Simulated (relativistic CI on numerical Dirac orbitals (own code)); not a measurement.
Radial Dirac CI calculation of Cn70+.

Command:

```sh
python run_levels.py task.json out
```

Input:

```
atom Cn  Z=112  charge=70  electrons=42
nucleus A=285  rms_radius_fm=6.6787
hamiltonian dirac-coulomb  breit=off  qed=on  c_scale=1
orbitals kli  potential=per-configuration
slater_scale 1
correlation none
mixing on
grid step=0.03 r_max=2.1
scf mixing=0.4 start=green max_iterations=150 tolerance=2e-08 node_fill=0.05
configurations
  [Kr] 4d6
end
```

Output:

```
SCF 1: [Kr] 4d6
 iter      energy (Ha)   residual   last orbital (Ha)
    1    -42595.622275   9.77e+00   -286.76927
    2    -42881.534502   5.56e+00   -242.72936
    3    -43014.099929   2.33e-01   -192.84893
    4    -43014.373848   1.27e-01   -193.50174
    5    -43014.451799   1.41e-03   -192.43880
    6    -43014.451716   1.76e-04   -192.44812
    7    -43014.451698   1.42e-05   -192.44830
    8    -43014.451699   4.37e-07   -192.44818
    9    -43014.451699   2.53e-07   -192.44818
   10    -43014.451699   1.63e-09   -192.44818
orbital energies (Ha): 3p3/2 -425.3333  3d3/2 -399.3349  3d5/2 -382.2893  4s -251.2115  4p1/2 -243.3161  4p3/2 -210.2467  4d3/2 -198.3041  4d5/2 -192.4482
configuration averages (Ha): Dirac-Coulomb, Breit, QED
  4d6                         -43014.451699    0.000000   56.587692
levels: no., configuration, term, J, E (cm-1), weight
   1 4d6                    3F   4                0.0  0.43
   2 4d6                    3P   2            46294.3  0.35
   3 4d6                    3P   0           165102.2  0.60
   4 4d6                    5D   3          1223912.3  0.51
   5 4d6                    5D   4          1226780.3  0.47
   6 4d6                    5D   1          1251861.6  0.39
   7 4d6                    3G   5          1280058.3  0.63
   8 4d6                    3H   6          1284964.8  0.62
   9 4d6                    3F   2          1318626.2  0.46
  10 4d6                    3D   3          1330263.9  0.35
  11 4d6                    3P   0          1374040.4  0.51
  12 4d6                    3P   1          1410491.1  0.76
  13 4d6                    1G   4          1417006.3  0.51
  14 4d6                    3F   3          1420436.2  0.59
lowest total energy -42967.358464 Ha
end: converged
```

Against the reference input this run has: grid step 0.03, nuclear radius 6.6787 fm, Breit term off. The reference run ends at -42909.070962 Ha with Breit and QED terms. With a changed speed of light or nuclear radius the levels are not those of the real ion, and the QED model is not rescaled.
